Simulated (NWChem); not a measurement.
```csv
,SMILES,formula,geometry optimised at
A,[GeH3][Mg][SeH],MgGeH4Se,PBE0/def2-SVP
B,[AlH]([AsH2])[F],AlAsH3F,PBE0/def2-SVP
C,[NH2][Ga]([Cl])[Br],GaNH2BrCl,B3LYP/6-31G* (spherical d)
D,[NH2][Be][F],BeNH2F,PBE0-D3(BJ)/def2-TZVP
```

Task: Rank by dipole moment, lowest first, as NWChem gives it at Hartree-Fock/pcseg-2. Flexible species stand in one conformer each, which need not be the lowest.

Result: A (0.90 D), B (1.53 D), D (2.18 D), C (2.56 D)
